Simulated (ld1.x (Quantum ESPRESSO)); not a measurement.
## What one change does to a pseudopotential (actinium, TM)

ld1.x (Quantum ESPRESSO) 7.5 input, shortened:

```
&input
   title='Ac', zed=89., rel=1, dft='PBESOL', iswitch=3,
   config='[Rn] 5f0 6d1 7s1.75 7p0.25'
 /
 &inputp
   pseudotype=2, tm=.true., lloc=2,
   nlcc=.false.
 /
4
7S  1  0   1.75   0.00  2.75  2.75  0.0
6P  2  1   6.00   0.00  2.20  2.20  0.0
5F  4  3   0.00   0.00  1.95  1.95  0.0
6D  3  2   1.00   0.00  3.90  3.90  0.0
 &test
   configts(1)='5f0 6p6 6d1 7s1.75 7p0.25'
 /
```

Occupied shells without a wave of their own: 7p. They enter only through the test configuration that unscreens the potential.

Change: wave 6d (bound): rc 3.90 bohr becomes 6d (bound): rc 4.56 bohr.

Cutoffs: the cutoffs (Ry, on a coarse ladder) from which the occupation-weighted sum of valence levels, in a spherical-Bessel basis at the reference potential, stays within 10 and 1 mRy of its value at 400 Ry; they do not see the model core or the augmentation charge, which bear on the density cutoff. Errors are all-electron minus pseudo energies relative to the spin-unpolarised reference configuration.

Task: How do hardness, ghosts and transferability respond?

Result: The potential gets neither clearly harder nor softer (35 Ry and 45 Ry → 35 Ry and 45 Ry); both files keep a bound ghost (s); of the 6 tests that both files solve, the error grows in 4 and shrinks in 1 by more than 15 % and 0.3 meV (median size 16.4 → 16.4 meV).

```tsv
quantity	base	changed
cutoff, loose	35 Ry	35 Ry
cutoff, tight	45 Ry	45 Ry
bound ghosts	s	s
tests counted (converged, no solver errors)	6 of 7	6 of 7
error for 5f0 6p6 6d1 7s2 7p0, meV [ΔE -0.71 eV]	-7.8	-4.4
error for 5f0 6p6 6d1 7s1 7p0, meV [ΔE 5.59 eV]	-20	-18
error for 5f0 6p6 6d1 7s0 7p0, meV [ΔE 16.83 eV]	+13	+15
error for 5f0 6p6 6d2 7s1 7p0, meV [ΔE 1.05 eV]	-22	-28
error for 5f0 6p6 6d0 7s0 7p0, meV [ΔE 33.87 eV]	+21	+48
error for 5f0 6p6 6d0 7s2 7p1, meV [ΔE 0.74 eV]	+6.8	-10
```

Base: The cutoffs count occupied waves only; the empty 5f level needs 60 Ry at the loose tolerance. Tests not counted: 5f1 6p6 6d0 7s2 7p0 (all-electron atom not converged, printed error +705 eV). ld1.x printed “convergence not achieved” for 4 of the counted tests; their residual had stalled under 1e-8, short of the target of 1e-14. Changed file: The cutoffs count occupied waves only; the empty 5f level needs 60 Ry at the loose tolerance. Tests not counted: 5f1 6p6 6d0 7s2 7p0 (all-electron atom not converged, printed error +705 eV). ld1.x printed “convergence not achieved” for 4 of the counted tests; their residual had stalled under 1e-8, short of the target of 1e-14. A true bound ghost makes a file unfit for plane-wave use even where its test errors are small: the radial tests pick states by their node count and pass the ghost by. Where a test does run into it, the solver fails or the error is huge.

Of two timed runs behind this, the shorter took 5.5 s of wall time and the longer 5.6 s, on one thread (processor not recorded).
